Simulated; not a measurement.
Species: Ta+. Configuration: [Xe] 4f14 5d2 6s2 (not the ground configuration).

Method: Dirac Kohn-Sham, PBE, spin-unpolarised, spherical densities, finite nucleus; open shells fill j = l - 1/2 first; Fermi nuclear charge, rms radius 5.3507 fm; computed with a radial shooting solver on a logarithmic mesh with Libxc functionals.

Energy parts (Ry):
total: -31246.6973
kinetic: 35061.9234
electron-nucleus: -77870.8360
Hartree: 12196.2497
exchange-correlation: -634.0344

Orbitals (lengths in bohr, moments of r in powers of bohr; r(90%) holds 90 % of the orbital's charge):
| orbital | occ. | eigenvalue (Ry) | <r^2> | <1/r> | <r^4> | r(90%) |
|---|---|---|---|---|---|---|
| 1s1/2 | 2 | -4943.781 | 0.0004789 | 85.40 | 6.210e-07 | 0.0340 |
| 2s1/2 | 2 | -849.4512 | 0.007318 | 20.74 | 0.00009342 | 0.122 |
| 2p1/2 | 2 | -811.9977 | 0.005233 | 20.71 | 0.00005640 | 0.108 |
| 2p3/2 | 4 | -718.6448 | 0.006436 | 17.50 | 0.00008123 | 0.118 |
| 3s1/2 | 2 | -195.1213 | 0.04786 | 7.612 | 0.003465 | 0.300 |
| 3p1/2 | 2 | -178.4406 | 0.04397 | 7.528 | 0.003065 | 0.292 |
| 3p3/2 | 4 | -158.3433 | 0.05060 | 6.699 | 0.004017 | 0.312 |
| 3d3/2 | 4 | -130.1256 | 0.03932 | 6.591 | 0.002743 | 0.285 |
| 3d5/2 | 6 | -125.7479 | 0.04114 | 6.394 | 0.002979 | 0.291 |
| 4s1/2 | 2 | -40.33373 | 0.2378 | 3.194 | 0.08225 | 0.659 |
| 4p1/2 | 2 | -33.45072 | 0.2458 | 3.084 | 0.09035 | 0.676 |
| 4p3/2 | 4 | -28.82400 | 0.2818 | 2.796 | 0.1187 | 0.724 |
| 4d3/2 | 4 | -17.50279 | 0.3096 | 2.578 | 0.1555 | 0.776 |
| 4d5/2 | 6 | -16.65286 | 0.3234 | 2.508 | 0.1697 | 0.793 |
| 4f5/2 | 6 | -2.59025 | 0.5093 | 2.019 | 0.6463 | 1.06 |
| 4f7/2 | 8 | -2.44451 | 0.5280 | 1.989 | 0.7023 | 1.08 |
| 5s1/2 | 2 | -6.04775 | 1.359 | 1.224 | 2.728 | 1.58 |
| 5p1/2 | 2 | -4.04875 | 1.675 | 1.094 | 4.326 | 1.78 |
| 5p3/2 | 4 | -3.39958 | 1.976 | 0.9928 | 6.056 | 1.93 |
| 5d3/2 | 2 | -0.90980 | 4.693 | 0.6572 | 41.57 | 3.13 |
| 5d5/2 | 0 | -0.85892 | 5.029 | 0.6341 | 47.82 | 3.24 |
| 6s1/2 | 2 | -0.91586 | 10.12 | 0.4224 | 154.5 | 4.36 |
| 6p1/2 | 0 | -0.56722 | 15.51 | 0.3394 | 372.1 | 5.44 |
| 6p3/2 | 0 | -0.50901 | 17.98 | 0.3138 | 496.1 | 5.85 |

The highest occupied level is 5d3/2 at -12.378 eV. Summed over all electrons, <r^2> = 56.99 bohr^2, which gives a Langevin (diamagnetic) susceptibility term of -45.1 x 10^-6 cm^3/mol.

Time and hardware: the calculation behind this took 0.26 s of wall time on one thread (processor not recorded).
